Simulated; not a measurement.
All-electron atom: Bh3+ in [Rn] 5f14 6d4.

Method: scalar-relativistic Kohn-Sham, BLYP, spin-polarised, spherical densities, point nucleus; open shells are filled with parallel spins first (spin-orbit coupling, left out, can overturn this in heavy ions); computed with a radial shooting solver on a logarithmic mesh with Libxc functionals.

Energy parts (eV):
| part | energy |
|---|---|
| total | -1131146.42 |
| kinetic | 1460104.68 |
| electron-nucleus | -2979537.48 |
| Hartree | 405353.42 |
| exchange-correlation | -17067.03 |

Orbitals (lengths in bohr, moments of r in powers of bohr; <r^-3> diverges for s and p1/2):
orbital  occ.  eigenvalue (eV)       <r^4>  <r^-3>
1s up       1        -170836.7   8.162e-08       -
1s down     1        -170836.7   8.162e-08       -
2s up       1        -34037.16  0.00001027       -
2s down     1        -34037.05  0.00001027       -
2p up       3        -26237.25  0.00001161   93490
2p down     3        -26237.15  0.00001161   93490
3s up       1        -9015.096   0.0003641       -
3s down     1        -9015.060   0.0003641       -
3p up       3        -6922.788   0.0005120   24130
3p down     3        -6922.751   0.0005120   24130
3d up       5        -5556.172   0.0004076    2257
3d down     5        -5556.099   0.0004076    2257
4s up       1        -2522.047    0.006891       -
4s down     1        -2521.957    0.006891       -
4p up       3        -1845.245     0.01077    6853
4p down     3        -1845.166     0.01077    6853
4d up       5        -1324.610     0.01312   600.3
4d down     5        -1324.515     0.01312   600.3
4f up       7        -822.6650     0.01240   140.3
4f down     7        -822.5746     0.01240   140.3
5s up       1        -640.3582      0.1043       -
5s down     1        -640.1374      0.1043       -
5p up       3        -418.8868      0.1872    1881
5p down     3        -418.6956      0.1872    1880
5d up       5        -233.9882      0.3382   142.2
5d down     5        -233.8011      0.3369   142.2
5f up       7         -64.7535       1.204   21.47
5f down     7         -64.2698       1.154   21.68
6s up       1        -127.2062       2.143       -
6s down     1        -126.2346       2.093       -
6p up       3         -72.7138       5.652   323.7
6p down     3         -70.8735       5.522   332.6
6d up       4         -31.7015       26.41   13.58
6d down     0         -29.4055       29.00   13.47

The highest occupied level is 6d up at -31.701 eV. For comparison, the ionisation energy in NIST's Atomic Spectra Database is 37.3 eV (semi-empirical). In exact Kohn-Sham theory the highest level is minus the ionisation energy, but local and semilocal functionals leave it too shallow, through self-interaction and a potential that decays too fast; potentials with the right tail come closer.

The run behind this needed 0.51 s of wall time on one thread (processor not recorded).
